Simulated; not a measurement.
Np, configuration [Rn] 5f4 6d1 7s1 7d1 (not the ground configuration).

Calculated with a radial shooting solver on a logarithmic mesh with Libxc functionals: Dirac Kohn-Sham, BLYP, spin-unpolarised, spherical densities, finite nucleus; open shells fill j = l - 1/2 first; Fermi nuclear charge, rms radius 5.7436 fm.

Energy parts (hartree):
total: -28861.2082
kinetic: 35500.1495
electron-nucleus: -74608.4854
Hartree: 10736.4327
exchange-correlation: -489.3050

Orbitals (lengths in bohr, moments of r in powers of bohr; r(max) is where P^2 peaks):
| orbital | occ. | eigenvalue (hartree) | r(max) |
|---|---|---|---|
| 1s1/2 | 2 | -4363.890 | 0.007972 |
| 2s1/2 | 2 | -818.5471 | 0.04778 |
| 2p1/2 | 2 | -790.5045 | 0.03397 |
| 2p3/2 | 4 | -642.0525 | 0.04303 |
| 3s1/2 | 2 | -207.4611 | 0.1349 |
| 3p1/2 | 2 | -194.4996 | 0.1247 |
| 3p3/2 | 4 | -160.2005 | 0.1427 |
| 3d3/2 | 4 | -139.4107 | 0.1096 |
| 3d5/2 | 6 | -132.4904 | 0.1144 |
| 4s1/2 | 2 | -53.29203 | 0.3000 |
| 4p1/2 | 2 | -47.39349 | 0.2957 |
| 4p3/2 | 4 | -38.40184 | 0.3305 |
| 4d3/2 | 4 | -28.94027 | 0.3181 |
| 4d5/2 | 6 | -27.29154 | 0.3281 |
| 4f5/2 | 6 | -14.84986 | 0.2783 |
| 4f7/2 | 8 | -14.41620 | 0.2827 |
| 5s1/2 | 2 | -12.00061 | 0.6218 |
| 5p1/2 | 2 | -9.68458 | 0.6389 |
| 5p3/2 | 4 | -7.52610 | 0.7109 |
| 5d3/2 | 4 | -4.11830 | 0.7665 |
| 5d5/2 | 6 | -3.79731 | 0.7901 |
| 6s1/2 | 2 | -1.93266 | 1.321 |
| 6p1/2 | 2 | -1.25963 | 1.440 |
| 6p3/2 | 4 | -0.90844 | 1.637 |
| 5f5/2 | 4 | -0.27943 | 1.013 |
| 7s1/2 | 1 | -0.24942 | 3.297 |
| 5f7/2 | 0 | -0.24429 | 1.033 |
| 6d3/2 | 1 | -0.20008 | 2.271 |
| 6d5/2 | 0 | -0.17848 | 2.387 |
| 7d3/2 | 1 | -0.02104 | 10.32 |
| 7d5/2 | 0 | -0.02005 | 10.58 |

The highest occupied level is 7d3/2 at -0.572 eV. The configuration is held as typed, so some empty levels lie below it. Summed over all electrons, <r^2> = 235.3 bohr^2, which gives a Langevin (diamagnetic) susceptibility term of -186 x 10^-6 cm^3/mol. The density falls to 0.001 e/bohr^3 at r = 4.78 bohr. The electron density at the nucleus is 6.757e+06 e/bohr^3.

Run on one thread of a shared host, so times are rough (Arm Neoverse V2): 0.24 s of CPU time, 0.24 s wall, 19 iterations on 2440 mesh points.
